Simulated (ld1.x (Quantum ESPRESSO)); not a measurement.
## How hard is this plutonium (Pu) TM potential?

ld1.x (Quantum ESPRESSO) 7.5 input, shortened:

```
&input
   title='Pu', zed=94., rel=1, dft='PBE', iswitch=3,
   config='[Rn] 5f6 6d0 7s2 7p0'
 /
 &inputp
   pseudotype=2, tm=.true., lloc=-2, rcloc=2.70,
   nlcc=.true., new_core_ps=.true., rcore=0.65
 /
4
6S  1  0   2.00   0.00  2.20  2.20  0.0
6P  2  1   6.00   0.00  1.66  1.66  0.0
6D  3  2   0.00   0.00  2.90  2.90  0.0
5F  4  3   6.00   0.00  1.15  1.15  0.0
 &test
   configts(1)='5f6 6s2 6p6 6d0 7s2 7p0'
 /
```

Occupied shells without a wave of their own: 7s. They enter only through the test configuration that unscreens the potential, and ld1.x also counts them in the model core charge.

The pseudo-atom Hamiltonian at the reference potential is diagonalised in spherical Bessel functions j_l(qr) that vanish at 20 bohr, with q² up to the cutoff. All-electron valence levels (Ry): 6s -3.6025, 7s -0.2831, 6p -1.6449, 7p -0.0707, 6d -0.0967, 5f -0.1449.

Q: How do the lowest levels (Ry) of each channel move with the cutoff, and are there ghosts?

A:

```
cutoff (Ry)     s #1     s #2     s #3     p #1     p #2    p #3     d #1    d #2     f #1    f #2  Σ f·Δε (mRy)
          8  -3.4911  -0.2944  -0.0010  -1.5486  -0.0665  0.0559  -0.0924  0.0546   0.0946  0.2044        2242.4
         21  -3.5962  -0.2963  -0.0013  -1.6232  -0.0693  0.0548  -0.0968  0.0540   0.0946  0.2042        1580.8
         45  -3.6023  -0.2964  -0.0013  -1.6430  -0.0699  0.0545  -0.0968  0.0540   0.0945  0.2031        1448.9
         70  -3.6025  -0.2964  -0.0013  -1.6449  -0.0700  0.0545  -0.0968  0.0540   0.0925  0.1347        1425.0
        120  -3.6025  -0.2964  -0.0013  -1.6450  -0.0700  0.0545  -0.0968  0.0540  -0.1346  0.0951          61.8
        230  -3.6025  -0.2964  -0.0013  -1.6450  -0.0700  0.0545  -0.0968  0.0540  -0.1448  0.0951           0.2
        400  -3.6025  -0.2964  -0.0013  -1.6450  -0.0700  0.0545  -0.0968  0.0540  -0.1449  0.0951           0.0
```

Result: no extra level below or beside the all-electron valence levels (s, p, d, f tested); 10 mRy is reached at 160 Ry and 1 mRy at 180 Ry.

ld1.x takes every shell without a wave as core, so the model core holds the 7s electrons as well and exchange and correlation see them twice. This cancels in the reference configuration, but the file is broken for other ones, and its errors say nothing about a proper core correction. Its largest configuration-test error is -1866 meV.

Cost: the run behind this took 2.4 s of wall time on one thread (processor not recorded).
